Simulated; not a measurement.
Results of a calculation; reference values are marked as such.
Ac, configuration [Rn] 6d1 7s2.

Level of theory: non-relativistic Kohn-Sham, r2SCAN, spin-polarised, spherical densities, point nucleus; open shells are filled with parallel spins first (spin-orbit coupling, left out, can overturn this in heavy ions); meta-GGA in the generalised Kohn-Sham scheme; relativity is left out, which matters for an element this heavy (a radial shooting solver on a logarithmic mesh with Libxc functionals).

Energy parts (eV):
| part | energy |
|---|---|
| total | -645637.19 |
| kinetic | 645502.37 |
| electron-nucleus | -1531894.98 |
| Hartree | 251993.61 |
| exchange-correlation | -11238.19 |

Orbitals (lengths in bohr, moments of r in powers of bohr; <r^-3> diverges for s and p1/2; r(max) is where P^2 peaks; r(90%) holds 90 % of the orbital's charge):
orbital  occ.  eigenvalue (eV)   r(max)  <r^-3>      <r>  r(90%)
1s down     1        -93846.53  0.01128       -  0.01700  0.0302
1s up       1        -93846.52  0.01128       -  0.01700  0.0302
2s up       1        -16181.89  0.06109       -  0.07122   0.109
2s down     1        -16181.86  0.06109       -  0.07122   0.109
2p up       3        -15629.03  0.04733   25350  0.06010  0.0969
2p down     3        -15629.01  0.04733   25350  0.06010  0.0969
3s up       1        -4033.458   0.1654       -   0.1777   0.259
3s down     1        -4033.452   0.1654       -   0.1777   0.259
3p up       3        -3765.950   0.1552    5704   0.1688   0.251
3p down     3        -3765.945   0.1552    5704   0.1688   0.251
3d up       5        -3267.102   0.1213    1030   0.1466   0.226
3d down     5        -3267.088   0.1213    1030   0.1466   0.226
4s up       1        -998.8725   0.3624       -   0.3815   0.543
4s down     1        -998.8655   0.3624       -   0.3815   0.543
4p up       3        -876.3261   0.3597    1444   0.3819   0.550
4p down     3        -876.3169   0.3597    1444   0.3819   0.550
4d up       5        -648.9718   0.3483   237.5   0.3804   0.562
4d down     5        -648.9569   0.3483   237.5   0.3804   0.562
4f up       7        -337.0423   0.2994   59.18   0.3721   0.577
4f down     7        -337.0250   0.2994   59.18   0.3721   0.577
5s up       1        -214.7974   0.7577       -   0.8030    1.13
5s down     1        -214.7448   0.7577       -   0.8031    1.13
5p up       3        -168.7731   0.7843   321.7   0.8416    1.20
5p down     3        -168.7254   0.7843   321.6   0.8418    1.20
5d up       5         -89.4270   0.8537   43.16   0.9514    1.39
5d down     5         -89.3848   0.8538   43.14   0.9514    1.39
6s up       1         -33.5959    1.653       -    1.814    2.58
6s down     1         -33.3024    1.649       -    1.803    2.56
6p up       3         -21.0732    1.819   50.33    2.042    2.94
6p down     3         -20.6097    1.810   51.71    2.025    2.91
6d up       1          -3.9140    2.437   3.546    3.126    4.85
7s up       1          -3.5157    4.267       -    4.839    6.97
7s down     1          -3.2069    4.418       -    5.118    7.41
6d down     0          -3.1919    2.406   3.486    3.241    5.16

The highest occupied level is 7s down at -3.207 eV. For comparison, the ionisation energy in NIST's Atomic Spectra Database is 5.380 eV (measured). In exact Kohn-Sham theory the highest level is minus the ionisation energy, but local and semilocal functionals leave it too shallow, through self-interaction and a potential that decays too fast; potentials with the right tail come closer. Virial ratio -V/T = 2.00021.

Timing: the run behind this took 0.37 s (wall time) on one thread (processor not recorded).
